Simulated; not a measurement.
`F[SiH]([SiH3])O[SiH3]` + H₂ → `F[SiH2]O[SiH3]` + SiH₄ at 600 K and 1 bar (hydrogenolysis of the Si–Si bond).

Isolated molecules relaxed with PBE0-D4/def2-TZVP; ΔE leaves out vibrations. CBS: MP2 limit from def2 TZ/QZ plus the TZ coupled-cluster correction, frozen cores. This one scheme is used for every species. One conformer a species, not always the lowest.

```csv
species,CCSD(T)/CBS energy (Eh),H − E (kJ/mol),S (J/(mol·K))
`F[SiH]([SiH3])O[SiH3]`,-1046.55730,253.6,527.8
H₂,-1.17544,43.9,150.8
`F[SiH2]O[SiH3]`,-756.28164,188.3,432.9
SiH₄,-291.46306,108.7,242.3
```

H − E and S are ideal-gas, rigid-rotor, harmonic terms from PBE0-D4/def2-TZVP, for one conformer and one mirror image of each species. The MP2-based limit puts H₂ 0.8 mEh under its directly extrapolated value; such offsets cancel only in part. 1 Eh = 2625.50 kJ/mol, R = 8.31446 J/(mol·K).

Q: By hand: ΔE, ΔH, ΔS and ΔG.

A: ΔE = (-756.28164) + (-291.46306) − (-1046.55730) − (-1.17544) = -0.01196 Eh = -31.4 kJ/mol. Δ(H − E) = 188.3 + 108.7 − 253.6 − 43.9 = -0.5, so ΔH = -31.9 kJ/mol. ΔS = 432.9 + 242.3 − 527.8 − 150.8 = -3.4 J/(mol·K). ΔG = -31.9 − 600 × (-3.4)/1000 = -29.9 kJ/mol.

Q: By hand: the equilibrium constant, and the temperature at which ΔG would vanish if ΔH and ΔS stayed fixed.

A: log₁₀ K = −ΔG/(RT ln 10) = 2.6. ΔG = 0 at ΔH/ΔS = 9382 K, far beyond where these terms or the molecules hold.

The number of gas molecules stays the same, so ΔS is small and ΔH decides. A doubt of 5 kJ/mol in ΔE shifts log₁₀ K by 0.4 here. Other conformers and mirror images would add mixing entropy, several J/(mol·K) or more a flexible species. Modes under 60 cm⁻¹, often nearly free rotors, make the harmonic entropy too high. These are equilibria of isolated gas molecules and say nothing of rates. Largest T1 diagnostic: 0.013 (customary marks: 0.02 for closed shells, 0.045 for open ones).

Wall times of runs on species here (2 to 12 atoms): PBE0-D4/def2-TZVP relaxation (4 runs), 0.15 to 78 s each; PBE0-D4/def2-TZVP vibrational analysis (4 runs), 0.15 s to 3.5 min each. They ran on 2 to 4 threads of Arm Neoverse V1 (where recorded). Some hosts were shared with other jobs. The program was a development build.
